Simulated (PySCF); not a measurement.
This PySCF input asks for the NMR shieldings of `C[Se][C@H](C)C(F)(F)F`, C₄H₇F₃Se; the geometry comes from GFN2-xTB.

```python
import basis_set_exchange as bse
import numpy as np
from pyscf import gto, dft
from pyscf.prop import nmr

atoms = """
C     2.454268    0.137976   -0.352762
Se    1.141829   -1.095381    0.408412
C    -0.474696   -0.103091   -0.193569
C    -0.786975    1.104626    0.673339
C    -1.598920   -1.111318   -0.142526
F    -1.757865   -1.627926    1.083782
F    -1.391225   -2.142983   -0.971875
F    -2.782913   -0.579200   -0.491268
H     3.433925   -0.290365   -0.161256
H     2.292534    0.223915   -1.424426
H     2.379434    1.108891    0.129495
H    -0.321459    0.173762   -1.241581
H    -1.684082    1.606056    0.312859
H     0.040222    1.809607    0.645539
H    -0.948490    0.793422    1.703925
"""
names = dict.fromkeys(["C", "Se", "F", "H"], "pcSseg-1")
basis = {el: gto.basis.parse(bse.get_basis(n, elements=[el], fmt="nwchem")) for el, n in names.items()}
mol = gto.M(atom=atoms, basis=basis, charge=0, verbose=0)
mf = dft.RKS(mol, xc="PBE0")
mf.grids.level = 2
mf.grids.alignment = dft.numint.BLKSIZE   # the property module wants whole blocks of grid points
mf.conv_tol = 1e-9
mf.kernel()

calc = nmr.RKS(mf)   # GIAO
C = mf.mo_coeff
Co = C[:, mf.mo_occ > 0]
resp = mf.gen_response(singlet=True, hermi=2)
def vind(x):   # induced exchange potential for any number of trial vectors
    d = np.einsum("pi,xij,qj->xpq", C, 2 * x.reshape(-1, C.shape[1], Co.shape[1]), Co, optimize=True)
    return np.einsum("xpq,pi,qj->xij", resp(d - d.transpose(0, 2, 1)), C, Co, optimize=True).ravel()
mo1, _ = nmr.rhf.solve_mo1(calc, with_cphf=vind)
sigma = calc.kernel(mo1)
for i, s in enumerate(sigma):   # ppm
    w = np.linalg.eigvalsh((s + s.T) / 2)
    print("%2d %-2s iso %8.1f  s11 %8.1f  s22 %8.1f  s33 %8.1f" % (i, mol.atom_pure_symbol(i), w.mean(), *w))
```

Problem. What does it print?

Solution. 
```
 0 C  iso    172.0  s11    153.7  s22    172.4  s33    190.0
 1 Se iso   1517.0  s11   1064.7  s22   1408.9  s33   2077.3
 2 C  iso    135.1  s11    115.3  s22    135.8  s33    154.3
 3 C  iso    169.3  s11    149.5  s22    170.2  s33    188.1
 4 C  iso     51.3  s11     44.2  s22     50.8  s33     58.9
 5 F  iso    263.2  s11    176.9  s22    272.5  s33    340.2
 6 F  iso    248.4  s11    163.7  s22    246.0  s33    335.7
 7 F  iso    260.2  s11    169.3  s22    266.2  s33    345.1
 8 H  iso     29.9  s11     24.1  s22     26.2  s33     39.3
 9 H  iso     29.6  s11     23.5  s22     27.2  s33     38.2
10 H  iso     29.4  s11     22.9  s22     27.8  s33     37.4
11 H  iso     28.6  s11     25.5  s22     27.3  s33     33.2
12 H  iso     29.9  s11     24.2  s22     27.7  s33     37.9
13 H  iso     30.1  s11     24.4  s22     29.9  s33     36.0
14 H  iso     30.1  s11     26.6  s22     28.3  s33     35.5
```

These numbers come from an equivalent density-fitted implementation of the same equations, which agrees with the script to about 0.01 ppm for H and up to a few tenths of a ppm for heavy atoms, so last digits may differ.

Relativistic effects, spin–orbit coupling among them, are left out; they matter for Se and for the light atoms bonded to it.

Size and cost of the density-fitted run: 195 basis functions, 42 s wall time on 1 thread of an Intel Xeon Platinum 8488C, shared host; peak memory 0.92 GiB.
